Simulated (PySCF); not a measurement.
## Two-component Hartree-Fock for Hs⁶⁹⁺ (hassium, charge +69)

Start: [Kr] 4d3; 4d3/2 filled at m_j = -1/2, +1/2, +3/2. Calculated with PySCF 2.14 in an uncontracted even-tempered set (15 s from 14 bohr⁻², ratio 2.8; 14 p from 18 bohr⁻², ratio 2.8; 9 d from 18 bohr⁻², ratio 2.8; 3 f from 67 bohr⁻², ratio 3): generalised Hartree-Fock with the X2C-1e Hamiltonian and a Gaussian nucleus; one run each with spin-orbit coupling (SO) switched off, then screened by Boettger's factors.

```json
{"spinor shell": "1s1/2", "electrons": "2", "ε, spin-free (eV)": "-178774.2", "ε, screened SO (eV)": "-178525.1", "weight of nominal j (screened SO)": "1.000", "rms radius, screened SO (bohr)": "0.0116"}
{"spinor shell": "2s1/2", "electrons": "2", "ε, spin-free (eV)": "-39457.4", "ε, screened SO (eV)": "-39371.1", "weight of nominal j (screened SO)": "1.000", "rms radius, screened SO (bohr)": "0.0475"}
{"spinor shell": "2p1/2", "electrons": "2", "ε, spin-free (eV)": "-31574.3", "ε, screened SO (eV)": "-38333.0", "weight of nominal j (screened SO)": "1.000", "rms radius, screened SO (bohr)": "0.0390"}
{"spinor shell": "2p3/2", "electrons": "4", "ε, spin-free (eV)": "-31574.3", "ε, screened SO (eV)": "-29511.6", "weight of nominal j (screened SO)": "1.000", "rms radius, screened SO (bohr)": "0.0509"}
{"spinor shell": "3s1/2", "electrons": "2", "ε, spin-free (eV)": "-13639.7", "ε, screened SO (eV)": "-13607.1", "weight of nominal j (screened SO)": "1.000", "rms radius, screened SO (bohr)": "0.121"}
{"spinor shell": "3p1/2", "electrons": "2", "ε, spin-free (eV)": "-11475.3", "ε, screened SO (eV)": "-13139.4", "weight of nominal j (screened SO)": "1.000", "rms radius, screened SO (bohr)": "0.114"}
{"spinor shell": "3p3/2", "electrons": "4", "ε, spin-free (eV)": "-11475.3", "ε, screened SO (eV)": "-10935.8", "weight of nominal j (screened SO)": "1.000", "rms radius, screened SO (bohr)": "0.136"}
{"spinor shell": "3d3/2", "electrons": "4", "ε, spin-free (eV)": "-10031.8", "ε, screened SO (eV)": "-10262.7", "weight of nominal j (screened SO)": "1.000", "rms radius, screened SO (bohr)": "0.116"}
{"spinor shell": "3d5/2", "electrons": "6", "ε, spin-free (eV)": "-10031.8", "ε, screened SO (eV)": "-9853.4", "weight of nominal j (screened SO)": "1.000", "rms radius, screened SO (bohr)": "0.122"}
{"spinor shell": "4s1/2", "electrons": "2", "ε, spin-free (eV)": "-6365.5", "ε, screened SO (eV)": "-6353.2", "weight of nominal j (screened SO)": "1.000", "rms radius, screened SO (bohr)": "0.254"}
{"spinor shell": "4p1/2", "electrons": "2", "ε, spin-free (eV)": "-5589.9", "ε, screened SO (eV)": "-6161.3", "weight of nominal j (screened SO)": "1.000", "rms radius, screened SO (bohr)": "0.247"}
{"spinor shell": "4d3/2", "electrons": "3", "ε, spin-free (eV)": "-5047.1", "ε, screened SO (eV)": "-5117.9", "weight of nominal j (screened SO)": "1.000", "rms radius, screened SO (bohr)": "0.265"}
```

**Question.** Where does 4p3/2 lie, and what is the 4p spin-orbit splitting (screened SO)?

**Answer.** At -5399.6 eV, 761.70 eV above 4p1/2.

| quantity | spin-free | screened SO |
| --- | --- | --- |
| E (hartree) | -38296.65883 | -38582.07002 |
| M_J | 3/2 | 3/2 |
| ⟨J²⟩ | 6.750 | 3.751 |
| ⟨L²⟩ | 12.000 | 7.802 |
| ⟨S²⟩ | 3.750 | 2.456 |

Each row is a mean over spinors that exchange with the open shell spreads, by up to 21.367 eV (4p1/2).

Breit and QED terms are absent; they matter most for the inner s and p1/2 levels.

Densities and radii are taken from the X2C orbitals without a picture-change correction, which distorts them close to the nucleus.

Without spin-orbit coupling the j labels of p, d and f shells carry no meaning; the spin-free column gives the mean over the occupied spinors of each nl shell, and its ⟨J²⟩ belongs to a mixture of degenerate components.

Of two timed runs behind this, the shorter took 5.2 s of wall time and the longer 12 s, on one thread of Intel Xeon 6975P-C. The hosts were shared with other jobs, which can slow a run. Work shared with other runs, such as the integrals, isn't counted.
